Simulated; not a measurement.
The numbers below are computed, except where a source is named.
Ionisation ladder of ytterbium, from Yb to Yb21+. Each ion is in the ground configuration listed by NIST, and IE = E(next ion) - E(this ion). Code: a radial shooting solver on a logarithmic mesh with Libxc functionals. Model: Dirac Kohn-Sham, PBE, spin-unpolarised, spherical densities, finite nucleus; open shells fill j = l - 1/2 first; Fermi nuclear charge, rms radius 5.3108 fm.

\begin{tabular}{lrrrrrrrr}
species & configuration & E (hartree) & IE, Delta-SCF (eV) & -e(HOMO) (eV) & HOMO & IE, NIST (eV) & kind & error (eV) \\ \hline
Yb & [Xe] 4f14 6s2 & -14074.2834 & 6.537 & 2.446 & 4f7/2 & 6.254 & exp. & +0.282 \\
Yb+ & [Xe] 4f14 6s1 & -14074.0432 & 12.246 & 9.157 & 4f7/2 & 12.179 & exp. & +0.067 \\
Yb2+ & [Xe] 4f14 & -14073.5932 & 25.893 & 17.033 & 4f7/2 & 25.05 & semi-emp. & +0.840 \\
Yb3+ & [Xe] 4f13 & -14072.6416 & 45.611 & 35.287 & 4f7/2 & 43.61 & semi-emp. & +2.001 \\
Yb4+ & [Xe] 4f12 & -14070.9655 & 79.239 & 56.350 & 4f7/2 & - &  & - \\
Yb5+ & [Kr] 4d10 4f12 5s2 5p5 & -14068.0535 & 95.170 & 73.705 & 4f7/2 & 99 & theory & -3.830 \\
Yb6+ & [Kr] 4d10 4f12 5s2 5p4 & -14064.5561 & 111.61 & 91.824 & 4f7/2 & 117 & theory & -5.4 \\
Yb7+ & [Kr] 4d10 4f12 5s2 5p3 & -14060.4543 & 128.52 & 110.65 & 4f7/2 & 135 & theory & -6.5 \\
Yb8+ & [Kr] 4d10 4f12 5s2 5p2 & -14055.7312 & 155.16 & 130.14 & 4f7/2 & 163 & theory & -7.8 \\
Yb9+ & [Kr] 4d10 4f12 5s2 5p1 & -14050.0291 & 173.79 & 150.97 & 4f7/2 & 182 & theory & -8.2 \\
Yb10+ & [Kr] 4d10 4f12 5s2 & -14043.6426 & 186.93 & 172.42 & 4f7/2 & 209 & theory & -22.1 \\
Yb11+ & [Kr] 4d10 4f11 5s2 & -14036.7731 & 217.05 & 201.72 & 4f7/2 & 244 & theory & -26.9 \\
Yb12+ & [Kr] 4d10 4f10 5s2 & -14028.7967 & 268.50 & 232.65 & 4f7/2 & 279 & theory & -10.5 \\
Yb13+ & [Kr] 4d10 4f10 5s1 & -14018.9296 & 290.02 & 257.22 & 4f7/2 & 301 & theory & -11.0 \\
Yb14+ & [Kr] 4d10 4f10 & -14008.2715 & 299.19 & 282.30 & 4f7/2 & 324 & theory & -24.8 \\
Yb15+ & [Kr] 4d10 4f9 & -13997.2764 & 333.92 & 316.32 & 4f7/2 & 360 & theory & -26.1 \\
Yb16+ & [Kr] 4d10 4f8 & -13985.0051 & 370.03 & 351.75 & 4f7/2 & 396 & theory & -26.0 \\
Yb17+ & [Kr] 4d10 4f7 & -13971.4067 & 407.49 & 388.54 & 4f7/2 & 431 & theory & -23.5 \\
Yb18+ & [Kr] 4d10 4f6 & -13956.4318 & 448.52 & 428.83 & 4f5/2 & 469 & theory & -20.5 \\
Yb19+ & [Kr] 4d10 4f5 & -13939.9489 & 488.74 & 468.42 & 4f5/2 & 505 & theory & -16.3 \\
Yb20+ & [Kr] 4d10 4f4 & -13921.9881 & 530.19 & 509.26 & 4f5/2 & 540 & theory & -9.8 \\
Yb21+ & [Kr] 4d10 4f3 & -13902.5039 & 572.85 & 551.32 & 4f5/2 & 580 & theory & -7.1 \\
\end{tabular}

Reference values: NIST Atomic Spectra Database (exp. = measured, semi-emp. = semi-empirical, theory = theoretical value adopted there). Errors are taken from the NIST values before rounding. The ionisation energy per charge of the ion left behind rises most, in proportion, at Yb2+ ([Xe] 4f14), from 6.123 to 8.631 eV. Against the entries that are not theoretical the mean signed error is +3.3 % and the largest +4.6 %. Spin polarisation and multiplet splitting are left out, so open shells lie too high by an amount that depends on their filling.

Beside tabulated values, note that spin-unpolarised runs miss the spin-polarisation part of the exchange energy of open shells. No tabulated value is given for the 4+ ions of Nd, Pm and Eu to Yb, where it belongs to another shell than the one emptied here.

Cost: 23 timed runs behind this took 0.11 to 0.24 s of wall time each (median 0.13 s), on one thread (processor not recorded).
